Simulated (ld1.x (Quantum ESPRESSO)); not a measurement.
**Building the ultrasoft potential for krypton (Kr) (LDA (PZ), scalar-relativistic).**

krypton (Kr), ultrasoft, made with ld1.x (Quantum ESPRESSO) 7.5 (LDA (PZ), scalar-relativistic). Core [Ar], reference 3d10 4s2 4p5 (charge +1). Waves: 4s (bound): rcut 0.95, rcutus 1.25 bohr; 4s channel at -1.55 Ry: rcut 0.95, rcutus 1.25 bohr; 4p (bound): rcut 1.25, rcutus 1.55 bohr; 4p channel at -0.85 Ry: rcut 1.25, rcutus 1.55 bohr; 3d (bound): rcut 0.45, rcutus 0.55 bohr; 3d channel at -5.75 Ry: rcut 0.45, rcutus 0.55 bohr. Local part: all-electron potential smoothed inside 1.05 bohr (lloc = -1). Core correction: a·sin(br)/r model core inside 0.50 bohr. Augmentation charge: PSQ, inside the norm-conserving radii.

All-electron outer shells of the reference configuration (LDA (PZ), scalar-relativistic, ld1.x):

| shell | level (eV) | outermost node (bohr) | outermost maximum (bohr) |
| --- | --- | --- | --- |
| 3p | -206.82 | 0.20 | 0.46 |
| 3d | -93.60 | – | 0.41 |
| 4s | -34.16 | 0.64 | 1.32 |
| 4p | -19.70 | 0.67 | 1.52 |

Problem. Does this generation succeed?

Solution. No. ld1.x (Quantum ESPRESSO) 7.5 stopped with "compute_chi: chi too large beyond r_c": the function χ = (ε − T − V_loc)φ does not vanish beyond the cutoff radius.

Time and hardware: the run behind this lasted 0.07 s of wall time on one thread (processor not recorded).
